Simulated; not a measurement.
Lv I, 116 electrons, occupied as [Rn] 5f14 6d10 7s2 7p3.5 6f0.5 (fractional occupations, a model configuration).

All-electron calculation, scalar-relativistic Kohn-Sham, LDA (Slater exchange, VWN5 correlation), spin-polarised, spherical densities, finite nucleus; open shells are filled with parallel spins first (spin-orbit coupling, left out, can overturn this in heavy ions); Fermi nuclear charge, rms radius 6.12 fm (estimated from 0.836 A^(1/3) + 0.57 fm). Program: a radial shooting solver on a logarithmic mesh with Libxc functionals.

Energy parts (Ry):
total: -103241.0637
kinetic: 141284.3317
electron-nucleus: -279296.7584
Hartree: 36184.7495
exchange-correlation: -1413.3865

Orbitals (lengths in bohr, moments of r in powers of bohr; <r^-3> diverges for s and p1/2):
orbital  occ.  eigenvalue (Ry)    <1/r>      <r^4>      <r^-3>      <r^2>
1s up       1        -15570.34    206.1  4.928e-08           -  0.0001235
1s down     1        -15570.33    206.1  4.928e-08           -  0.0001235
2s up       1        -3229.072    48.62  5.836e-06           -   0.001786
2s down     1        -3229.071    48.62  5.836e-06           -   0.001786
2p up       3        -2360.273    32.96  7.703e-06      138200   0.001944
2p down     3        -2360.272    32.96  7.703e-06      138200   0.001944
3s up       1        -873.8333    17.11  0.0002101           -    0.01173
3s down     1        -873.8322    17.11  0.0002101           -    0.01173
3p up       3        -643.2962    12.92  0.0003328       36960    0.01457
3p down     3        -643.2951    12.92  0.0003328       36960    0.01457
3d up       5        -513.6841    11.53  0.0002726        3062    0.01255
3d down     5        -513.6831    11.53  0.0002726        3062    0.01255
4s up       1        -254.8754    7.453   0.003900           -    0.05231
4s down     1        -254.8740    7.453   0.003900           -    0.05231
4p up       3        -180.4063    5.900   0.006680       10900    0.06807
4p down     3        -180.4048    5.900   0.006680       10900    0.06807
4d up       5        -131.2168    5.253   0.008153       855.6    0.07359
4d down     5        -131.2153    5.253   0.008153       855.6    0.07359
4f up       7        -86.91961    4.881   0.007231       200.9    0.06586
4f down     7        -86.91815    4.881   0.007231       200.9    0.06586
5s up       1        -69.24203    3.551    0.05457           -     0.1986
5s down     1        -69.23952    3.551    0.05457           -     0.1986
5p up       3        -44.13539    2.847     0.1039        3217     0.2724
5p down     3        -44.13277    2.847     0.1039        3218     0.2724
5d up       5        -25.94310    2.436     0.1738       225.8     0.3461
5d down     5        -25.93989    2.436     0.1737       225.8     0.3461
6s up       1        -14.31131    1.651     0.8569           -     0.7864
6s down     1        -14.30497    1.651     0.8566           -     0.7863
5f up       7         -9.49466    2.020     0.3607       40.67     0.4733
5f down     7         -9.49051    2.021     0.3604       40.68     0.4732
6p up       3         -7.19688    1.265      2.157       713.4      1.230
6p down     3         -7.18925    1.266      2.146       714.0      1.228
6d up       5         -2.19869   0.9211      8.075       33.52      2.259
6d down     5         -2.17486   0.9268      7.769       33.98      2.224
7s up       1         -1.85478   0.6594      26.89           -      4.275
7s down     1         -1.79121   0.6671      25.96           -      4.197
7p up       3         -0.63856   0.4310      141.9       71.69      9.527
7p down   0.5         -0.54799   0.4281      157.4       71.46      9.869
6f up     0.5         -0.02186  0.04046     704500  0.00009314      748.1
6f down     0         -0.01945  0.04000     746400  0.00008718      768.1

The highest occupied level is 6f up at -0.297 eV. Spin moment in Bohr magnetons: 3.

Run time: the calculation behind this took 0.61 s of wall time on one thread (processor not recorded).
